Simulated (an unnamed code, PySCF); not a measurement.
C5H7F, SMILES C[C@@H]1C=C[C@@H]1F. Atoms are numbered in the order given.

```xyz
13

C      1.7942    -0.2091    -0.3101
C      0.4830     0.5179    -0.5768
C     -0.0625     1.4109     0.5299
C     -1.1214     0.6297     0.8035
C     -0.8143    -0.3319    -0.3191
F     -0.5955    -1.6493     0.0333
H      1.9818    -0.9720    -1.0823
H      1.7703    -0.7150     0.6663
H      2.6408     0.4962    -0.3150
H      0.5056     0.9923    -1.5753
H      0.2800     2.3722     0.9242
H     -1.9476     0.6881     1.5163
H     -1.5350    -0.3286    -1.1560
```
Charge 0, spin multiplicity 1.

Geometry optimised at B3LYP-D3(BJ)/def2-SVP. The structure was generated by enumeration; whether it is a known compound was not checked.

Two levels are set side by side: PBE-D3(BJ)/def2-SVP (unnamed code) and B3LYP-D3(BJ)/def2-SVP (unnamed code). Each level has its own optimised geometry; the coordinates shown are those of the second. Frequencies come from the Hessian of PySCF at each geometry. Differences are taken from unrounded values.

```json
[
 {"quantity": "mean bond length (Å)", "B3LYP-D3(BJ)": "1.273", "PBE-D3(BJ)": "1.280", "PBE-D3(BJ) minus B3LYP-D3(BJ)": "0.006"},
 {"quantity": "bond C1–C2 (Å)", "B3LYP-D3(BJ)": "1.523", "PBE-D3(BJ)": "1.525", "PBE-D3(BJ) minus B3LYP-D3(BJ)": "0.002"},
 {"quantity": "bond C2–C3 (Å)", "B3LYP-D3(BJ)": "1.523", "PBE-D3(BJ)": "1.523", "PBE-D3(BJ) minus B3LYP-D3(BJ)": "0.000"},
 {"quantity": "bond C2–C5 (Å)", "B3LYP-D3(BJ)": "1.572", "PBE-D3(BJ)": "1.577", "PBE-D3(BJ) minus B3LYP-D3(BJ)": "0.005"},
 {"quantity": "bond C3–C4 (Å)", "B3LYP-D3(BJ)": "1.344", "PBE-D3(BJ)": "1.354", "PBE-D3(BJ) minus B3LYP-D3(BJ)": "0.010"},
 {"quantity": "bond C4–C5 (Å)", "B3LYP-D3(BJ)": "1.510", "PBE-D3(BJ)": "1.511", "PBE-D3(BJ) minus B3LYP-D3(BJ)": "0.002"},
 {"quantity": "bond C5–F6 (Å)", "B3LYP-D3(BJ)": "1.381", "PBE-D3(BJ)": "1.387", "PBE-D3(BJ) minus B3LYP-D3(BJ)": "0.006"},
 {"quantity": "bond C1–H7 (Å)", "B3LYP-D3(BJ)": "1.102", "PBE-D3(BJ)": "1.109", "PBE-D3(BJ) minus B3LYP-D3(BJ)": "0.007"},
 {"quantity": "bond C1–H8 (Å)", "B3LYP-D3(BJ)": "1.100", "PBE-D3(BJ)": "1.108", "PBE-D3(BJ) minus B3LYP-D3(BJ)": "0.008"},
 {"quantity": "bond C1–H9 (Å)", "B3LYP-D3(BJ)": "1.102", "PBE-D3(BJ)": "1.109", "PBE-D3(BJ) minus B3LYP-D3(BJ)": "0.007"},
 {"quantity": "bond C2–H10 (Å)", "B3LYP-D3(BJ)": "1.106", "PBE-D3(BJ)": "1.114", "PBE-D3(BJ) minus B3LYP-D3(BJ)": "0.008"},
 {"quantity": "bond C3–H11 (Å)", "B3LYP-D3(BJ)": "1.094", "PBE-D3(BJ)": "1.103", "PBE-D3(BJ) minus B3LYP-D3(BJ)": "0.009"},
 {"quantity": "bond C4–H12 (Å)", "B3LYP-D3(BJ)": "1.093", "PBE-D3(BJ)": "1.101", "PBE-D3(BJ) minus B3LYP-D3(BJ)": "0.008"},
 {"quantity": "bond C5–H13 (Å)", "B3LYP-D3(BJ)": "1.104", "PBE-D3(BJ)": "1.114", "PBE-D3(BJ) minus B3LYP-D3(BJ)": "0.010"},
 {"quantity": "highest harmonic wavenumber (cm⁻¹)", "B3LYP-D3(BJ)": "3210", "PBE-D3(BJ)": "3142", "PBE-D3(BJ) minus B3LYP-D3(BJ)": "-68"},
 {"quantity": "mean harmonic wavenumber (cm⁻¹)", "B3LYP-D3(BJ)": "1423", "PBE-D3(BJ)": "1384", "PBE-D3(BJ) minus B3LYP-D3(BJ)": "-39"},
 {"quantity": "zero-point energy (kcal/mol)", "B3LYP-D3(BJ)": "67.12", "PBE-D3(BJ)": "65.29", "PBE-D3(BJ) minus B3LYP-D3(BJ)": "-1.83"}
]
```

GGA bonds tend to be longer and softer than those of functionals with exact exchange. Differences between two approximate levels are no errors against the true value.
